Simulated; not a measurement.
Md3+, configuration [Rn] 5f11.75 7p0.25 (fractional occupations, a model configuration). Calculated with a radial shooting solver on a logarithmic mesh with Libxc functionals: Dirac Kohn-Sham, LDA (Slater exchange, Perdew-Wang correlation), spin-unpolarised, spherical densities, finite nucleus; open shells are shared between the two j in proportion to 2j + 1; Fermi nuclear charge, rms radius 5.89 fm (estimated from 0.836 A^(1/3) + 0.57 fm).

Normalised radial functions P(r) = r R(r) (large component), r in bohr:

```
   r/bohr * 6p1/2, o 5f7/2 (the largest magnitude, 1.06, reaches the edge; | marks zero, & curves that meet)
 0.002471                             o*
 0.003993                             o *
 0.006402                             o  *
  0.01035                             o   *
  0.01672                             o    *
  0.02702                             o    *
  0.04367                             *o
  0.07057                       *     |  o
    0.114                         *   |        o
   0.1843                             |        *    o
   0.2978                             |*      o
   0.4813               *o            |
   0.7779  o                          |         *
    1.247         o                   |                         *
    2.015                     o       |           *
    3.257                           o | *
    5.263                             &
    8.506                             &
```

6p1/2: eigenvalue -68.932 eV, 4 radial nodes at r = 0.0443, 0.132, 0.305, 0.674 bohr, <r> = 1.34 bohr, 90 % of the charge inside 1.92 bohr. 5f7/2: eigenvalue -36.820 eV, 1 radial node at r = 0.366 bohr, <r> = 1.04 bohr, 90 % of the charge inside 1.65 bohr.

Timing: the run behind this took 0.22 s (wall time) on one thread (processor not recorded).
